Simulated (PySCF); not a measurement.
# C₆ coefficients of unlike pairs at PBE0

Calculated with PySCF 2.14 from the dipole response of each species, C₆(A,B) = (3/π) ∫ α_A(iu) α_B(iu) du, in atomic units, from isotropic polarisabilities. For ions this is the dispersion term alone; charge-induced terms of lower order in 1/R come first.

```tsv
species	configuration	basis	relativity	α (bohr³)	C₆ (like pair)
In³⁺	[Kr] 4d10 (1S)	x2c-QZVPPall with one added diffuse shell each of s, p, d, f type (14s10p8d5f1g)	spin-free X2C	3.396	14.87
Al³⁺	[Ne] (1S)	x2c-QZVPPall with one added diffuse shell each of s, p, d, f type (10s7p5d3f1g)	spin-free X2C	0.2690	0.2439
Rn	[Rn] (1S)	x2c-TZVPPall with one added diffuse shell each of s, p, d, f type (12s8p7d4f)	spin-free X2C	33.84	418.8
B⁺	[He] 2s2 (1S)	def2-QZVPPD (8s4p4d2f1g)	none	10.75	29.23
```

Q: Estimate C₆ for B⁺ with Al³⁺.

A: The integral gives 1.432. The combination rule 2 C_A C_B / (C_A α_B/α_A + C_B α_A/α_B) gives 1.361 and the geometric mean 2.670.

No spin-orbit coupling is included.

The other pairs:

```csv
pair,C₆
"Rn, In³⁺",67.81
"Al³⁺, In³⁺",1.753
"B⁺, In³⁺",15.70
"B⁺, Rn",108.4
"Rn, Al³⁺",6.629
```
